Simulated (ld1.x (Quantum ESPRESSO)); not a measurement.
lanthanum: RRKJ pseudisation with PBE, fully relativistic reference atom.

La (Z = 57), norm-conserving RRKJ (Kleinman–Bylander form), made with ld1.x (Quantum ESPRESSO) 7.5 (PBE, fully relativistic). Core [Kr] 4d10, reference 4f0 5s2 5p6 5d1 6s2 6p0. Waves: 5s (bound): rc 2.60 bohr; 5p (bound): rc 2.05 bohr; 5d (bound): rc 3.70 bohr; 4f (bound, empty): rc 2.00 bohr. Local part: all-electron potential smoothed inside 3.50 bohr (lloc = -2). Core correction: none. rho0 = 0.001.

Open shells are filled in proportion to 2j + 1 (rel_dist='average').

Occupied shells without a wave of their own: 6s. They enter only through the test configuration that unscreens the potential.

All-electron outer shells of the reference configuration (PBE, scalar-relativistic, ld1.x):

| shell | level (eV) | outermost node (bohr) | outermost maximum (bohr) |
| --- | --- | --- | --- |
| 4p | -200.00 | 0.34 | 0.63 |
| 4d | -103.85 | 0.32 | 0.68 |
| 5s | -38.92 | 0.77 | 1.41 |
| 5p | -22.40 | 0.83 | 1.58 |
| 4f | -4.35 | – | 0.75 |
| 6s | -3.68 | 1.86 | 3.84 |
| 5d | -3.09 | 0.95 | 2.21 |
| 6p | -1.35 | 2.21 | 4.93 |

Q: Does the generator finish with these settings?

A: No. ld1.x (Quantum ESPRESSO) 7.5 stopped with "run_pseudo: Errors in PS-KS equation": the pseudo-atom solver did not find the valence states with the expected number of nodes, which is the usual sign of a ghost state. Before that it printed "Warning: n=1, l=0 expected 0 nodes, found 1".

The calculation behind this lasted 1.9 s of wall time on one thread (processor not recorded).
